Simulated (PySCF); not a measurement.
**NMR data sheet: C₃H₄BF₅O₂**

| Item | Value |
| --- | --- |
| Formula | C3H4BF5O2 |
| SMILES | FCOB(F)OCC(F)(F)F |
| Point group of the computed structure | C1 |
| Carbon signals | 3 |
| Proton signals | 2 |

Bonds (- single, = double, # triple, : aromatic): F1-C2 1.358 Å, C2-O3 1.383 Å, O3-B4 1.354 Å, B4-F5 1.324 Å, B4-O6 1.356 Å, O6-C7 1.395 Å, C7-C8 1.514 Å, C8-F9 1.336 Å, C8-F10 1.331 Å, C8-F11 1.333 Å. C2 carries H12, H13; C7 carries H14, H15.

- PBE0-D3(BJ)/def2-SVP geometry
- B3LYP/pcJ-1 coupling constants (spin–dipole term only in couplings to heteroatoms)
- GIAO HF/pcSseg-2 shieldings
- program: PySCF 2.14.0 with density-fitted response routines
- isolated molecule, averaged over atoms made equivalent by symmetry, fast rotation or ring inversion, one conformer, non-relativistic

Scale: ¹H and ¹³C vs TMS; CFCl3 for ¹⁹F; ¹¹B vs BF3·OEt2; ¹⁷O against H2O (reference shieldings calculated alike).

```tsv
carbon	δC, type	δH (multiplicity, J in Hz)	HMBC from (abs. J ≥ 3 Hz)	span of the C tensor (ppm)
C2	90.0, CH2	5.08 (d, 57.6)	–	41
C7	59.2, CH2	3.95 (q, 8.3)	–	47
C8	115.1, C	–	H14/H15	12
```

Other nuclei:
| atoms | nucleus | environment | δ (ppm) | σ (ppm) |
| --- | --- | --- | --- | --- |
| F9/F10/F11 | ¹⁹F | fluorine of a CF3 group | -61.5 | 306.7 |
| F5 | ¹⁹F | fluorine bonded to B | -103.5 | 348.8 |
| F1 | ¹⁹F | fluorine on an sp3 carbon | -128.8 | 374.1 |
| B4 | ¹¹B | boron bonded to F, 2 O | 16.6 | 97.9 |
| O3 | ¹⁷O | oxygen bonded to C, B | 96.2 | 230.2 |
| O6 | ¹⁷O | oxygen bonded to C, B | 36.2 | 290.1 |

Selected couplings (Hz, signed; the shortest-range and largest first, 30 at most; isotopes ¹³C, ¹⁹F, ¹H, ¹¹B): ¹J(C8,F9) -345.0, ¹J(F1,C2) -287.2, ¹J(C2,H12) 178.9, ¹J(C7,H14) 154.0, ¹J(B4,F5) -56.3, ²J(F1,H12) 57.6, ²J(C7,F9) 38.9, ³J(F9,H14) 8.3, ³J(F5,C7) 6.7, ³J(B4,H12) 5.1, ³J(C2,F5) 4.4, ³J(B4,H14) 4.1, ³J(F1,B4) -1.6, ⁴J(F1,F5) -7.4.

δC 115.1: CF3 carbon; 3 electronegative neighbours deshield it. δC 90.0: sp3 CH2 bonded to F and O; 2 electronegative neighbours deshield it. δC 59.2: sp3 CH2 bonded to O; deshielded by the electronegative neighbour. δH 5.08: hydrogen on an sp3 CH2 bonded to F and O; its carbon carries F and O, an electronegative neighbour. δH 3.95: hydrogen on an sp3 CH2 bonded to O; its carbon carries O, which withdraws density.

C–F couplings over four or more bonds (about 3 Hz to the para carbon of a fluoroarene) are left out. Common functionals overestimate the size of one-bond C–F couplings by tens of Hz; these are unscaled. Multiplet labels drop couplings under 1 Hz and merge nearly equal ones. Shifts are as computed, not scaled to solution data. Of 1328 compounds with measured shifts, 309 miss one by over three times the rms of a fit or turn the order of signals round; such compounds aren't used in these exercises. Signals without a measured value on file couldn't be tested in this way. Unscaled 19F shifts against computed CFCl3 carry errors that often reach 10 to 50 ppm. Experimental scales use liquid or dissolved standards, which lie at an offset from isolated H2O (liquid H2O: subtract about 36 ppm).

Wall-clock times with 15 atoms in the input: HF/pcSseg-2 NMR shielding, 74 s; B3LYP/pcJ-1 indirect spin-spin coupling, 2.1 min. They ran on 2 threads of Intel Xeon Platinum 8259CL. Each time covers all that its run computed. The hosts were shared with other jobs, which can slow a run.
